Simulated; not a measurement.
Reaction (formal exchange of groups at a B–N bond): `BN(C)CF` + `NC[SiH3]` → `B[SiH2]CN` + `CNCF`

Calculated with an electronic-structure code (gas phase, PBE0-D4/def2-TZVP geometries, no zero-point term in ΔE). CBS: MP2 limit from def2 TZ/QZ plus the TZ coupled-cluster correction, frozen cores. DFT in def2-TZVPP. B3LYP here is the variant with VWN-RPA as its local correlation; programs differ in this. Each species was taken in one conformer, which may not be the lowest.

`BN(C)CF`:

Cartesian coordinates in Å:
```
B -1.121 0.204 1.101
N -0.125 0.005 0.149
C -0.180 -1.024 -0.874
C 1.036 0.822 0.093
F 1.027 1.612 -1.045
H -2.071 -0.521 1.107
H -0.988 1.090 1.893
H 0.682 -1.694 -0.794
H -1.091 -1.606 -0.752
H -0.175 -0.579 -1.872
H 1.944 0.211 0.034
H 1.064 1.480 0.961
```

`NC[SiH3]`:

```xyz
10

N    -0.598    1.280    0.543
C     0.236    0.541   -0.398
Si    0.332   -1.271    0.108
H    -1.549    0.934    0.532
H    -0.637    2.263    0.306
H     1.255    0.940   -0.354
H    -0.077    0.611   -1.452
H    -1.046   -1.825    0.225
H     1.017   -1.423    1.417
H     1.067   -2.050   -0.926
```

`B[SiH2]CN`:

Cartesian coordinates in Å:
```
B -1.983 -0.239 -1.302
Si -0.502 0.654 -0.280
C 0.866 -0.512 0.295
N 1.851 0.186 1.110
H -2.083 -1.428 -1.406
H -2.833 0.423 -1.822
H 0.076 1.780 -1.068
H -1.142 1.261 0.932
H 0.397 -1.385 0.779
H 1.361 -0.896 -0.604
H 2.571 -0.445 1.440
H 1.420 0.599 1.927
```

`CNCF`:

```xyz
10

C    -0.158   -1.215   -0.056
N    -0.274    0.064    0.615
C     0.386    1.140    0.018
F    -0.100    1.462   -1.267
H    -0.612   -1.234   -1.054
H     0.901   -1.466   -0.161
H    -0.622   -1.990    0.556
H    -1.232    0.290    0.846
H     1.445    0.905   -0.118
H     0.266    2.043    0.621
```

CCSD(T)/CBS gives +1.76 eV.

Question: Another level gave +1.79 eV. Which?
A. PBE0-D4/def2-TZVPP
B. SCS-MP2/def2-TZVPP
C. CCSD(T)/def2-TZVPP
D. B3LYP/def2-TZVPP

Answer: C. CCSD(T)/def2-TZVPP 1.79, PBE0-D4 1.70, SCS-MP2/def2-TZVPP 1.83, B3LYP 1.74 eV.

Largest T1 diagnostic among the species: 0.012.

In def2-TZVPP, CCSD(T) changes the Hartree–Fock value by +0.09 eV (the triples alone add +0.03 eV) and MP2 changes it by +0.16 eV.

CCSD(T)/CBS has its own doubt, a few kJ/mol and more with outer-core shells, so smaller differences from it don't rank the levels.

Wall-clock times of runs on species here (10 to 12 atoms): PBE0-D4/def2-TZVPP single point (4 runs), 1.9 to 4.1 s each on 2 to 4 threads; PBE0-D4/def2-TZVP relaxation (4 runs), 18 s to 1.7 min each on 2 to 4 threads; PBE0-D4/def2-TZVP vibrational analysis (3 runs), 81 s to 3.7 min each on 2 threads; CCSD(T)/def2-TZVPP single point (4 runs), 38 s to 11 min each on 2 to 4 threads. They ran on various AMD EPYC and Arm Neoverse processors. The hosts were shared, and the program was a development build.
